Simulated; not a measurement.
The input (input.yaml):

```yaml
crystal:
  periodic: [false, false, false]
  atoms:
    - { symbol: Mg, position_ang: [-1.055548, -0.460843, -0.70726] }
    - { symbol: Br, position_ang: [2.696118, -0.538201, 0.376382] }
    - { symbol: Cl, position_ang: [-1.824159, -1.946598, -2.131399] }
    - { symbol: H, position_ang: [1.690337, 0.421234, 0.849601] }
    - { symbol: O, position_ang: [-0.492818, 0.947082, 0.572685] }
    - { symbol: H, position_ang: [-1.01393, 1.577325, 1.039992] }
basis:
  gaussian: { orbitals: def2-SVP }
hamiltonian:
  xc: hf
relax:
  f_tol: 0.03
  max_steps: 50
```

Launched with:

```bash
$ dft run input.yaml --threads 2 --pin off --max-ram 3072MiB --backend cpu --events-out ev --progress --plain --runs-dir out
```

Hardware: 2 threads of Arm Neoverse N1, on a shared host.

**Question.** Roughly how long does this run take, and how much memory?

**Answer.** 55 s, with a peak of 0.18 GiB, for 25 ionic steps.
